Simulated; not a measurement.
**Reading a saddle point**

A first-order saddle point of CH4BBrF2, closed shell, PBE0-D4/def2-TZVP, with one imaginary mode of 944i cm⁻¹:

B1  (-0.809, 0.201, -0.220)
C2  (0.904, 0.020, -0.180)
F3  (-1.355, -0.523, -1.189)
F4  (-1.176, 1.463, -0.036)
H5  (0.020, -0.451, 0.782)
Br6  (-1.335, -0.903, 1.768)
H7  (1.322, -0.968, -0.367)
H8  (1.477, 0.577, 0.561)
H9  (0.951, 0.584, -1.120)
(Å)

Computed with an electronic-structure code (basis: def2-TZVPP and def2-QZVPP); correlated methods freeze the cores. Filled d shells of the heavier atoms are correlated. The def2 sets are not built for correlating such inner shells, so the correlated values are less sure here. Extrapolation: Hartree–Fock as exp(−7.88 √X), correlation as X^−2.97.

Problem. Which contacts change along the imaginary mode, and what lies on either side? (A judgement: the text doesn't fix the answer.)

Solution. By the calculation: The step is CH₃BF₂ ([CH3][B]([F])[F]) + HBr → BBrF₂ ([F][B]([F])[Br]) + CH₄, with the molecules in contact on both sides. Shortening one way: B1–Br6, C2–H5; lengthening the same way: B1–C2, H5–Br6.
```tsv
pair	one side (Å)	saddle (Å)	other side (Å)
B1–Br6	3.49	2.33	1.90
C2–H5	4.00	1.39	1.09
B1–C2	1.55	1.72	3.50
H5–Br6	1.42	1.74	3.35
```

Problem. Which side is lower, and how far does the saddle lie above each? (Judge from chemistry; the value comes from the calculation.)

Solution. By the calculation: The side with B1–Br6, C2–H5 short is lower by 11.85 kcal/mol; the saddle lies 47.55 kcal/mol above it and 35.70 kcal/mol above the other (CCSD(T) at an estimated basis limit (MP2 extrapolated from triple and quadruple zeta, plus CCSD(T) − MP2 in triple zeta); electronic energies).

T1 diagnostic: at most 0.011. The end structure is not quite a true minimum (one mode of 61i cm⁻¹).

Labels in which every atom is bracketed show which atoms are joined, not bond orders.

For scale, one of the runs: CCSD(T)/def2-TZVPP, 228 basis functions, launched by `dft run in.yaml --threads 8 --pin off --events-out ev --progress --plain --max-ram 19148MiB`. Hardware: 8 CPU threads of an AMD EPYC 7R43, shared host. Wall time 120 s; peak host memory 4.3 GiB.
